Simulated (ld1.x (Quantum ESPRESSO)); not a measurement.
u(r) = r·R(r): atom against pseudo-atom (U)

Columns: radius, all-electron u(r) and pseudo u(r) of the 6p shell (level -22.83 eV) of uranium in the configuration [Xe] 4f14 5d10 5f3 6s2 6p6 6d1.5 7s1.5 7p0; PBE, scalar-relativistic, TM semilocal scheme, ld1.x (Quantum ESPRESSO) 7.5.

```
r (bohr)  all-electron  pseudo
   0.198        0.1483  0.0202
   0.395       -0.0194  0.0807
   0.593       -0.4649  0.1819
   0.790       -0.2242  0.3209
   0.988        0.2383  0.4892
   1.185        0.6056  0.6606
   1.383        0.8108  0.7980
   1.580        0.8783  0.8645
   1.778        0.8553  0.8517
   1.975        0.7820  0.7818
   2.173        0.6858  0.6858
   2.370        0.5854  0.5854
   2.568        0.4896  0.4896
   2.765        0.4041  0.4041
   2.963        0.3298  0.3298
   3.160        0.2674  0.2674
   3.358        0.2152  0.2152
   3.555        0.1726  0.1726
   3.753        0.1378  0.1378
   3.950        0.1098  0.1098
   4.148        0.0871  0.0871
   4.345        0.0690  0.0690
   4.542        0.0546  0.0546
   4.740        0.0430  0.0430
   4.938        0.0338  0.0338
   5.135        0.0266  0.0266
```

**Question.** How many radial nodes do the two functions have?

**Answer.** The all-electron 6p function has n − l − 1 = 4 (the table is too coarse to show those close to the nucleus); the pseudo-wave has 0, since the states of the same l below it are removed with the core.

**Question.** At about which radius was the pseudo-wave matched?

**Answer.** 2.20 bohr. The columns agree to 0.0005 from 1.98 bohr on; several derivatives are matched, so the curves merge somewhat inside the radius.

**Question.** Where does each function peak?

**Answer.** Outermost all-electron maximum near 1.58 bohr, pseudo maximum near 1.58 bohr (to the table’s step).

**Question.** Is the pseudo-wave norm-conserving?

**Answer.** Yes: the TM semilocal scheme keeps the norm inside the radius equal to the all-electron one, which fixes the energy derivative of the logarithmic derivative at the level.

Run time: the calculation behind this took 7.4 s of wall time on one thread (processor not recorded).
